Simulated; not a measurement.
The numbers below are computed, except where a source is named.
Species: Rf. Configuration: [Rn] 5f14 6d2 7s2. Level of theory: Dirac Kohn-Sham, LDA (Slater exchange, Perdew-Wang correlation), spin-unpolarised, spherical densities, finite nucleus; open shells are shared between the two j in proportion to 2j + 1; Fermi nuclear charge, rms radius 5.95 fm (estimated from 0.836 A^(1/3) + 0.57 fm) (a radial shooting solver on a logarithmic mesh with Libxc functionals).

Radial electron density D(r) = 4 pi r^2 rho(r):

| r (bohr) | D(r) (e/bohr) |
|---|---|
| 0.001256 | 59.14 |
| 0.001473 | 69.83 |
| 0.001729 | 81.77 |
| 0.002029 | 94.82 |
| 0.002362 | 108.0 |
| 0.002772 | 122.4 |
| 0.003253 | 136.6 |
| 0.003817 | 149.9 |
| 0.00448 | 161.3 |
| 0.005257 | 169.9 |
| 0.00612 | 174.6 |
| 0.007182 | 175.4 |
| 0.008428 | 171.9 |
| 0.00989 | 165.3 |
| 0.01161 | 157.5 |
| 0.01362 | 151.6 |
| 0.01598 | 150.8 |
| 0.01861 | 156.7 |
| 0.02184 | 170.0 |
| 0.02562 | 187.2 |
| 0.03007 | 201.9 |
| 0.03529 | 207.3 |
| 0.04141 | 200.1 |
| 0.04821 | 185.4 |
| 0.05657 | 172.0 |
| 0.06639 | 172.0 |
| 0.07791 | 187.0 |
| 0.09143 | 204.2 |
| 0.1073 | 204.3 |
| 0.1249 | 182.6 |
| 0.1466 | 152.0 |
| 0.172 | 138.0 |
| 0.2019 | 147.2 |
| 0.2369 | 157.7 |
| 0.278 | 144.1 |
| 0.3236 | 110.2 |
| 0.3798 | 75.70 |
| 0.4457 | 60.27 |
| 0.523 | 59.01 |
| 0.6137 | 57.17 |
| 0.7202 | 48.77 |
| 0.8452 | 37.52 |
| 0.9839 | 28.08 |
| 1.155 | 20.27 |
| 1.355 | 13.96 |
| 1.59 | 8.953 |
| 1.866 | 5.435 |
| 2.19 | 3.324 |
| 2.549 | 2.224 |
| 2.992 | 1.545 |
| 3.511 | 1.056 |
| 4.12 | 0.6564 |
| 4.835 | 0.3531 |
| 5.673 | 0.1601 |
| 6.605 | 0.06380 |
| 7.751 | 0.02023 |
| 9.096 | 0.005370 |
| 10.67 | 0.001203 |

D(r) has 5 maxima, at r = 0.00679, 0.0350, 0.0990, 0.239, 0.540 bohr, and minima at 0.0151, 0.0613, 0.173, 0.491 bohr, inside which lie 2.16, 10.69, 30.41, 64.09 electrons.

Run time: the run behind this took 0.18 s (wall time) on one thread (processor not recorded).
